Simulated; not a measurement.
CH₅BO₂, singlet: at a first-order saddle point.

Input (in.yaml):

```yaml
crystal:
  periodic: [false, false, false]
  atoms:
    - {symbol: B, position_ang: [-0.684980, -0.055223, 0.268241]}
    - {symbol: O, position_ang: [-0.292969, 1.471732, 0.043501]}
    - {symbol: O, position_ang: [0.015847, -0.698462, 1.262782]}
    - {symbol: C, position_ang: [0.753355, -0.777090, 0.013534]}
    - {symbol: H, position_ang: [0.370163, 0.647187, -0.490522]}
    - {symbol: H, position_ang: [-1.759819, -0.331701, -0.174512]}
    - {symbol: H, position_ang: [-0.903729, 1.866263, -0.587896]}
    - {symbol: H, position_ang: [0.742959, -1.756055, -0.460668]}
    - {symbol: H, position_ang: [1.759072, -0.366751, 0.125440]}
basis:
  gaussian: {orbitals: 6-31G}
hamiltonian: {xc: {name: B3LYP}, dispersion: d4}
```

Launched with

```bash
dft run in.yaml --threads 2 --pin off --events-out ev --progress --plain --max-ram 4352MiB
```

The run's output:

```
Functional definition: B3LYP
  name "B3LYP"
  cite "Stephens, Devlin, Chabalowski & Frisch, J. Phys. Chem. 98, 11623 (1994) doi:10.1021/j100096a001"
  cite "Becke, Phys. Rev. A 38, 3098 (1988) doi:10.1103/PhysRevA.38.3098"
  cite "Lee, Yang & Parr, Phys. Rev. B 37, 785 (1988) doi:10.1103/PhysRevB.37.785"
  cite "Vosko, Wilk & Nusair, Can. J. Phys. 58, 1200 (1980) doi:10.1139/p80-159"
  parameter a0 = 0.2
  parameter ax = 0.72
  parameter ac = 0.81
  exchange = (1 - a0 - ax)*slater_x + ax*b88_x + a0*exact_x
  correlation = (1 - ac)*vwn_rpa_c + ac*lyp_c
563 factors; integrals over basis functions are off by at most 2.1e-4 eV
mean field evaluation 1: about -5879.5481 eV, gradient 5.4e1 eV
mean field evaluation 2: about -5871.9333 eV, gradient 8.4e1 eV
mean field evaluation 4: about -5885.0824 eV, gradient 3.4e0 eV
mean field evaluation 8: about -5885.0913 eV, gradient 7.2e-2 eV
mean field -5885.09134147 eV, -216.2731177408 hartree, gradient 2.7e-5 eV, S^2 0.000000; 0 other end points of the search recorded, 0 dependent functions left out
reference -5885.09151226 eV, -216.2731240172 hartree; 16, 16 occupied and 30, 30 virtual orbitals, 563 factors
Total energy: -5885.28376331 eV, -216.2801891130 hartree
```

The lines “mean field evaluation” count trial sets of orbitals through the whole run, from several starts and some on an approximate energy, so they need not fall steadily or lie above the final value.

The run took about 0.7 s on 2 CPU threads of an Intel Xeon Platinum 8259CL (shared host).
